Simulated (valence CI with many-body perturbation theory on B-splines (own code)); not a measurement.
Values are calculated unless marked as measured or tabulated.
**Hyperfine factors and g values of Bk33+**

Level of theory: configuration interaction combined with many-body perturbation theory (CI+MBPT): four valence electrons over a frozen Dirac-Fock core [Kr] 4d10 4f14, a basis of 11 s, 11 p, 9 d, 7 f, 5 g, 2 h, 1 i functions for each j, with the one-electron correlation potential Σ1, the two-electron term Σ2, the three-electron term Σ3, Breit, model QED; selected CI, second order for the rest (own B-spline code, finite nucleus).

The last digits are not significant, and no measured levels were compared; by estimate large intervals hold to a few tenths of a per cent, small ones and those within an open d or f shell to about a per cent. The list stops below the first excitations out of the core.

A/g_I is the dipole constant over the nuclear g factor μ/I (μ in nuclear magnetons, uniformly magnetised nucleus), B/Q the quadrupole constant per barn. Both hold the static response of the core; the bare values leave it out. Large factors of s and p1/2 electrons are usually good to 5 to 10 %; those of open d and f shells near neutrality can be off by tens of per cent, and small factors of p3/2, d and f electrons come from cancelling terms and can be off by a factor of two or in sign, in half-filled shells by more. B is blank for J = 1/2, where it vanishes, and for nearly pure S terms. Energies count from the lowest level. Levels with J = 0 are left out.

Levels are named by their leading jj configuration (3d3/2^4 stands for four electrons in 3d with j = 3/2), which in mixed levels can hold well under half, so a name can repeat and another be missing.

```
                 Level  E (eV)      g  A/g_I (MHz)  A/g_I bare  B/Q (MHz/b)  B/Q bare
(5s^2 5p1/2 5p3/2) J=1   97.24  1.498      -117000     -115000        45600     43300
(5s^2 5p1/2 5p3/2) J=2  100.09  1.173       196000      187000        82400     78300
(5s 5p1/2^2 5p3/2) J=2  174.26  1.541       502000      480000        84400     80200
(5s 5p1/2^2 5p3/2) J=1  183.70  1.103      -416000     -401000        56600     53900
    (5s^2 5p3/2^2) J=2  199.60  1.322        40100       36900         8500      8130
```

Time and hardware: the calculation behind this took 1.7 min (wall time) on one thread of Arm Neoverse V1. The host was shared with other jobs, which can slow a run.
